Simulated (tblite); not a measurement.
Problem. What does the GFN2-xTB structure of `[CH2+][C](C#CC(=O)O)SC` [radical] look like in three dimensions? (Charge +1 and doublet state.)

Solution. 
```
atom  x, y, z in Å
C1    -0.660   -2.732    0.136
C2    -0.630   -1.406    0.412
C3     0.161   -0.488   -0.295
C4     0.839    0.311   -0.898
C5     1.570    1.422   -1.492
O6     1.421    2.534   -1.061
O7     2.347    1.050   -2.481
S8    -1.630   -0.800    1.726
C9    -1.278    0.953    1.730
H10   -1.281   -3.408    0.700
H11   -0.059   -3.146   -0.659
H12    2.831    1.798   -2.872
H13   -0.218    1.125    1.912
H14   -1.546    1.394    0.770
H15   -1.871    1.400    2.525
```

Any rigid rotation of these coordinates is as good. Atoms count from 1 in this order. C2 (carbon bonded to 2 C and S) is planar (angles 123.4°, 118.5° and 118.1°, sum 360.0°, 0.00 Å off the plane of its three neighbours). Of the pairs four or more bonds apart, C3···H14 is among the closest relative to their van der Waals radii: 2.75 Å, 95 % of the sum of Bondi's values. The 9 heavy atoms lie in one plane (0.002 Å rms). O7 (oxygen bonded to C and H) is bent (angle 112.3°).

Bonds between heavy atoms (Å): C1–C2 1.354, C2–C3 1.403, C3≡C4 1.209, C4–C5 1.457, C5=O6 1.202, C5–O7 1.312, C2–S8 1.759, S8–C9 1.788.

Computed geometry: GFN2-xTB, gas phase. This method treats the open shell by occupation alone, without spin polarisation.

Point group: Cs (tolerance 0.08 Å). Its lowest GFN2-xTB frequency is 9i cm⁻¹, too small to tell a flat minimum from a shallow saddle. Torsions: H–C1–C2–C3 180° and 0°, C4–C5–O7–H 180°, C1–C2–S8–C9 180°.

One conformer stands for the species.

Wall time of the runs with 15 atoms in the input: GFN2-xTB geometry optimisation, 0.41 s; GFN2-xTB harmonic vibrations run, 0.6 s. They ran on one thread of Arm Neoverse V1. This isn't a like-for-like benchmark. The hosts were shared with other jobs, which can slow a run.
